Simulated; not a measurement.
Reaction (ligand exchange at the Si–C bond): `C[SiH](F)C=N` + NH₃ → `N=C[SiH](N)F` + CH₄

Isolated molecules relaxed with PBE0-D4/def2-TZVP; ΔE leaves out vibrations. CCSD(T)/CBS adds triple-zeta CCSD(T) − MP2 to the extrapolated MP2 energy (def2 sets, frozen cores). This one scheme is used for every species. Functionals use def2-TZVPP. Each species was taken in one conformer, which may not be the lowest.

```json
{"level": "PBE-D4", "ΔE (kJ/mol)": "-65.7", "difference from CCSD(T)/CBS": "5.3"}
{"level": "r2SCAN-D4", "ΔE (kJ/mol)": "-71.2", "difference from CCSD(T)/CBS": "-0.2"}
{"level": "PBE0-D4", "ΔE (kJ/mol)": "-67.9", "difference from CCSD(T)/CBS": "3.1"}
{"level": "ωB97X-V", "ΔE (kJ/mol)": "-71.7", "difference from CCSD(T)/CBS": "-0.7"}
{"level": "ωB97M-V", "ΔE (kJ/mol)": "-72.3", "difference from CCSD(T)/CBS": "-1.3"}
{"level": "PBE0", "ΔE (kJ/mol)": "-68.2", "difference from CCSD(T)/CBS": "2.8"}
{"level": "HF/def2-TZVPP", "ΔE (kJ/mol)": "-80.5", "difference from CCSD(T)/CBS": "-9.5"}
{"level": "MP2/def2-TZVPP", "ΔE (kJ/mol)": "-73.2", "difference from CCSD(T)/CBS": "-2.2"}
{"level": "HF/def2-QZVPP", "ΔE (kJ/mol)": "-80.7", "difference from CCSD(T)/CBS": "-9.7"}
{"level": "MP2/CBS(def2)", "ΔE (kJ/mol)": "-73.0", "difference from CCSD(T)/CBS": "-2.0"}
{"level": "CCSD(T)/CBS", "ΔE (kJ/mol)": "-71.0", "difference from CCSD(T)/CBS": "0"}
```

Largest T1 diagnostic among the species: 0.012.

In def2-TZVPP, CCSD(T) changes the Hartree–Fock value by +9.2 kJ/mol (the triples alone add +1.0 kJ/mol) and MP2 changes it by +7.3 kJ/mol.

CCSD(T)/CBS has its own doubt, a few kJ/mol and more with outer-core shells, so smaller differences from it don't rank the levels.

Wall times of runs on species here (4 to 11 atoms): B97M-V/def2-TZVPP single point (3 runs), 1 to 7.5 s each; r2SCAN-D4/def2-TZVPP single point (4 runs), 0.6 to 4.5 s each; PBE0-D4/def2-TZVP vibrational analysis (3 runs), 1.7 s to 2 min each; CCSD(T)/def2-TZVPP single point (4 runs), 0.55 s to 2.4 min each. They ran on 2 to 4 threads of various AMD EPYC and Arm Neoverse processors (where recorded). Some hosts were shared with other jobs. The program was a development build.
